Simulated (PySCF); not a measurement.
## Basis-set dependence of population analyses: `O=C(O)c1ccco1`

Compound: C5H4O3.
Cartesian coordinates in Å at the PBE0-D3(BJ)/def2-SVP level; atoms count from 1:
```xyz
12
C5H4O3 angstrom
O      2.2788    1.1665   -0.6431
C      1.7210    0.1380   -0.3503
O      2.3457   -1.0400   -0.2516
C      0.2869    0.0536   -0.0680
C     -0.6652    1.0389   -0.0831
C     -1.8884    0.4064    0.2703
C     -1.5781   -0.9110    0.4723
O     -0.2728   -1.1305    0.2693
H      3.2764   -0.8657   -0.4575
H     -0.4851    2.0840   -0.3230
H     -2.8709    0.8630    0.3650
H     -2.1719   -1.7766    0.7561
```

PBE0 throughout (PySCF), one geometry, spherical d and f functions. Geometry: PBE0-D3(BJ)/def2-SVP, one conformer, isolated molecule. The first 7 of 12 kinds of atom are listed.

Mulliken charges (e):

```csv
basis,functions,O1,C2,O3,C4,C5,C6,C7
STO-3G,44,-0.240,+0.228,-0.250,+0.061,-0.109,-0.121,+0.009
pcSseg-0,80,-0.504,+0.716,-0.593,+0.102,-0.129,-0.318,+0.142
6-31G,80,-0.406,+0.451,-0.553,+0.208,-0.124,-0.253,+0.108
6-31G*,120,-0.454,+0.527,-0.598,+0.251,-0.194,-0.241,+0.075
cc-pVDZ,132,-0.255,+0.172,-0.164,+0.125,-0.016,-0.043,+0.109
def2-SVP,132,-0.240,+0.212,-0.186,+0.054,-0.039,-0.065,+0.139
pcSseg-1,156,-0.409,+0.499,-0.347,+0.129,-0.090,-0.157,+0.167
aug-cc-pVDZ,220,-0.622,+0.799,-0.589,+0.504,+0.634,+0.809,+0.091
"6-311+G(2d,p)",240,-0.496,+0.242,-0.385,+0.470,-0.147,-0.159,+0.073
def2-TZVP,272,-0.322,+0.255,-0.355,+0.160,-0.203,-0.121,-0.020
cc-pVTZ,296,-0.315,+0.286,-0.238,+0.065,-0.165,-0.166,-0.017
IGLO-III,320,-0.468,+0.460,-0.382,+0.147,-0.112,-0.108,+0.059
```

IAO charges (e):

```tsv
basis	functions	O1	C2	O3	C4	C5	C6	C7
STO-3G	44	-0.253	+0.255	-0.287	+0.028	-0.171	-0.196	-0.032
pcSseg-0	80	-0.440	+0.460	-0.435	+0.074	-0.173	-0.218	+0.023
6-31G	80	-0.447	+0.462	-0.449	+0.082	-0.172	-0.215	+0.010
6-31G*	120	-0.472	+0.514	-0.469	+0.092	-0.168	-0.213	+0.035
cc-pVDZ	132	-0.464	+0.509	-0.467	+0.092	-0.173	-0.218	+0.031
def2-SVP	132	-0.465	+0.505	-0.464	+0.090	-0.169	-0.214	+0.035
pcSseg-1	156	-0.475	+0.516	-0.471	+0.089	-0.171	-0.218	+0.033
aug-cc-pVDZ	220	-0.482	+0.522	-0.484	+0.094	-0.173	-0.222	+0.031
6-311+G(2d,p)	240	-0.484	+0.524	-0.485	+0.095	-0.172	-0.221	+0.032
def2-TZVP	272	-0.484	+0.527	-0.484	+0.095	-0.173	-0.222	+0.034
cc-pVTZ	296	-0.481	+0.525	-0.483	+0.095	-0.174	-0.222	+0.033
IGLO-III	320	-0.484	+0.525	-0.486	+0.095	-0.174	-0.222	+0.032
```

Hirshfeld charges (e):

| basis | functions | O1 | C2 | O3 | C4 | C5 | C6 | C7 |
| --- | --- | --- | --- | --- | --- | --- | --- | --- |
| STO-3G | 44 | -0.207 | +0.161 | -0.128 | +0.014 | -0.057 | -0.069 | +0.015 |
| pcSseg-0 | 80 | -0.272 | +0.192 | -0.172 | +0.024 | -0.061 | -0.080 | +0.025 |
| 6-31G | 80 | -0.284 | +0.196 | -0.178 | +0.031 | -0.057 | -0.079 | +0.026 |
| 6-31G* | 120 | -0.286 | +0.190 | -0.173 | +0.035 | -0.055 | -0.079 | +0.026 |
| cc-pVDZ | 132 | -0.269 | +0.182 | -0.166 | +0.027 | -0.061 | -0.082 | +0.022 |
| def2-SVP | 132 | -0.277 | +0.191 | -0.171 | +0.029 | -0.061 | -0.082 | +0.025 |
| pcSseg-1 | 156 | -0.278 | +0.193 | -0.174 | +0.032 | -0.059 | -0.081 | +0.028 |
| aug-cc-pVDZ | 220 | -0.276 | +0.188 | -0.174 | +0.031 | -0.059 | -0.082 | +0.027 |
| 6-311+G(2d,p) | 240 | -0.278 | +0.184 | -0.173 | +0.029 | -0.057 | -0.081 | +0.029 |
| def2-TZVP | 272 | -0.278 | +0.187 | -0.174 | +0.031 | -0.058 | -0.082 | +0.027 |
| cc-pVTZ | 296 | -0.276 | +0.187 | -0.173 | +0.032 | -0.059 | -0.082 | +0.026 |
| IGLO-III | 320 | -0.277 | +0.187 | -0.175 | +0.031 | -0.058 | -0.081 | +0.028 |

ESP-fitted charges (e):

| basis | functions | O1 | C2 | O3 | C4 | C5 | C6 | C7 |
| --- | --- | --- | --- | --- | --- | --- | --- | --- |
| STO-3G | 44 | -0.403 | +0.583 | -0.512 | +0.026 | -0.163 | -0.130 | +0.006 |
| pcSseg-0 | 80 | -0.606 | +0.812 | -0.718 | +0.127 | -0.266 | -0.211 | +0.009 |
| 6-31G | 80 | -0.594 | +0.754 | -0.711 | +0.139 | -0.220 | -0.198 | +0.003 |
| 6-31G* | 120 | -0.505 | +0.549 | -0.578 | +0.155 | -0.246 | -0.174 | -0.092 |
| cc-pVDZ | 132 | -0.491 | +0.534 | -0.543 | +0.129 | -0.244 | -0.166 | -0.107 |
| def2-SVP | 132 | -0.519 | +0.581 | -0.572 | +0.142 | -0.238 | -0.177 | -0.074 |
| pcSseg-1 | 156 | -0.542 | +0.611 | -0.597 | +0.152 | -0.254 | -0.190 | -0.085 |
| aug-cc-pVDZ | 220 | -0.532 | +0.553 | -0.577 | +0.196 | -0.249 | -0.180 | -0.113 |
| 6-311+G(2d,p) | 240 | -0.528 | +0.548 | -0.585 | +0.186 | -0.255 | -0.176 | -0.132 |
| def2-TZVP | 272 | -0.524 | +0.538 | -0.578 | +0.197 | -0.258 | -0.177 | -0.119 |
| cc-pVTZ | 296 | -0.511 | +0.523 | -0.559 | +0.191 | -0.263 | -0.163 | -0.126 |
| IGLO-III | 320 | -0.522 | +0.523 | -0.569 | +0.211 | -0.255 | -0.172 | -0.125 |

Problem. Which scheme is steadiest as the basis changes?

Solution. Largest range over the bases for any column: Hirshfeld 0.08 e, IAO 0.27 e, ESP-fitted 0.29 e, Mulliken 1.13 e. Hirshfeld charges move least and Mulliken charges most, counted in e. Without the minimal STO-3G basis the ranges are Hirshfeld 0.02, IAO 0.07, ESP-fitted 0.29, Mulliken 1.13 e.

Problem. How much do the charges still move between the two largest bases, cc-pVTZ and IGLO-III?

Solution. At most, over all atoms: Mulliken 0.174 e, IAO 0.003 e, Hirshfeld 0.007 e, ESP-fitted 0.020 e.

Problem. What do the same runs give for the total energy, the frontier levels and the dipole moment?

Solution. 
| basis | energy (Eh) | HOMO (eV) | LUMO (eV) | μ (D) |
| --- | --- | --- | --- | --- |
| STO-3G | -412.6834 | -4.59 | 1.96 | 0.89 |
| pcSseg-0 | -417.1465 | -7.50 | -1.39 | 1.91 |
| 6-31G | -417.9906 | -7.19 | -1.19 | 1.97 |
| 6-31G* | -418.1336 | -6.90 | -0.94 | 1.95 |
| cc-pVDZ | -418.1769 | -6.99 | -1.04 | 1.89 |
| def2-SVP | -417.8388 | -7.13 | -1.16 | 1.91 |
| pcSseg-1 | -418.1027 | -7.24 | -1.32 | 2.06 |
| aug-cc-pVDZ | -418.2052 | -7.19 | -1.40 | 2.17 |
| 6-311+G(2d,p) | -418.2705 | -7.20 | -1.41 | 2.15 |
| def2-TZVP | -418.3088 | -7.16 | -1.33 | 2.11 |
| cc-pVTZ | -418.2935 | -7.12 | -1.26 | 2.08 |
| IGLO-III | -418.3140 | -7.19 | -1.39 | 2.16 |

The dipole is fixed by the density alone, so its range of 1.28 D shows that the density itself changes with the basis, not only its division among atoms.

Run times: 12 timed runs behind this (inputs of 12 atoms) took 3.3 to 51 s of wall time each (median 13 s), on one thread (processor not recorded). For example: PBE0/STO-3G NMR shielding, 3.3 s; PBE0/6-31G NMR shielding, 6.8 s; PBE0/pcSseg-1 NMR shielding, 12 s; PBE0/aug-cc-pVDZ NMR shielding, 28 s; PBE0/def2-TZVP NMR shielding, 41 s; PBE0/IGLO-III NMR shielding, 51 s. The times give a sense of scale, and aren't a controlled comparison.
